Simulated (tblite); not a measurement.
Compound: C7H7S2 (charge -1).
Z-matrix (Å and degrees, GFN2-xTB geometry), rows numbered from 1:
```
C 
C   1  1.3222
C   2  1.4904  1  125.10
C   3  1.5035  2  109.88  1   118.11
C   4  1.4096  3  123.73  2   -65.12
C   5  1.3562  4  114.01  3   179.45
S   6  1.7374  5  111.44  4    -0.06
C   4  1.3811  3  122.33  2   113.80
S   8  1.6792  4  128.42  3     0.94
H   1  1.0794  2  122.51  3  -177.93
H   1  1.0796  2  121.58  3     2.08
H   2  1.0831  1  120.16  3   177.39
H   3  1.0950  2  109.84  1  -124.54
H   3  1.0959  2  110.31  1    -4.29
H   5  1.0801  4  122.64  3    -0.55
H   6  1.0730  5  129.45  4   179.70
```

Method: GFN2-xTB as coded in tblite; computed harmonic values from a numerical Hessian at the method's own geometry, unscaled. The method is semi-empirical: single wavenumbers can be off by several per cent or more. One conformer, not necessarily the lowest.

Harmonic wavenumbers (cm⁻¹): 30.8, 58.8, 117.9, 180.7, 192.1, 299.8, 336.0, 386.7, 413.9, 449.5, 534.5, 553.2, 642.3, 659.4, 696.4, 813.2, 821.5, 852.8, 867.2, 912.4, 959.2, 1015.7, 1022.1, 1088.2, 1112.9, 1188.0, 1197.6, 1259.7, 1299.7, 1393.6, 1423.0, 1442.9, 1455.4, 1533.8, 1702.7, 2914.5, 2932.7, 3047.6, 3061.5, 3069.0, 3085.6, 3127.0.

A = 1752, B = 898.6, C = 622.8 MHz; mass 154.999 u (most abundant isotopes); point group C1, symmetry number 1.

Task: What is the zero-point energy?

Result: Half the sum of the wavenumbers: 25076 cm⁻¹ = 71.69 kcal/mol.

Task: Entropy at 298.15 K, 1 bar (ideal gas, RRHO, classical rotation)?

Result: Translation 41.05, rotation 30.17, vibration 26.96: S = 98.2 cal/(mol K).

Task: And Cp and H(298.15 K) − H(0)?

Result: Cp = 35.90 cal/(mol K), of which vibrations give 27.95 (their classical limit is 42 R = 83.5); H(298.15 K) − H(0) = 6.50 kcal/mol without the zero-point energy, 4.13 from vibrations.

Task: How do the functions run with temperature in this model?

Result: 
```tsv
T (K)	S (cal/(mol K))	Cp (cal/(mol K))	H − H(0) (kcal/mol)	G − H(0) (kcal/mol)	ln q(vib)
50	60.9	12.8	0.51	-2.53	0.78
100	71.1	17.2	1.26	-5.85	1.96
373.15	107.0	42.6	9.45	-30.47	8.35
500	120.8	51.9	15.47	-44.92	11.30
750	144.4	64.1	30.11	-78.16	16.91
1000	163.9	71.7	47.16	-116.77	22.08
```

q(vib) and H(0) count from the zero-point level.

Task: Blend soft modes into free rotors: weight 1/[1 + (100 cm⁻¹/ν̃)⁴] for the oscillator and the rest for a rotor with moment μB/(μ + B), μ = h/(8π²ν), B = 10⁻⁴⁴ kg m². What vibrational entropy results?

Result: 24.08 cal/(mol K) in place of 26.96, which changes −T·S at 298.15 K by +0.86 kcal/mol.

Task: Which modes carry the vibrational entropy at 298.15 K?

Result: 30.8 cm⁻¹: 5.78; 58.8 cm⁻¹: 4.50; 117.9 cm⁻¹: 3.13; 180.7 cm⁻¹: 2.32; 192.1 cm⁻¹: 2.21; 299.8 cm⁻¹: 1.42 cal/(mol K); the other 36 give 7.60 together.

Task: What must be added to the electronic energy to get the Gibbs energy at 298.15 K and 1 bar?

Result: ZPE + [H(298.15 K) − H(0)] − T·S = 71.69 + 6.50 − 29.27 = 48.92 kcal/mol.

Hindered rotation and anharmonicity are outside this model. Other conformers, if any are populated, would add a mixing term that is left out. The structure is chiral; the term R ln 2 for an equal mix with its mirror image is left out.

On one thread, Intel Xeon at 2.50 GHz (x86_64), shared host, this took 2.2 s of wall time. The figure is for the frequency step alone.
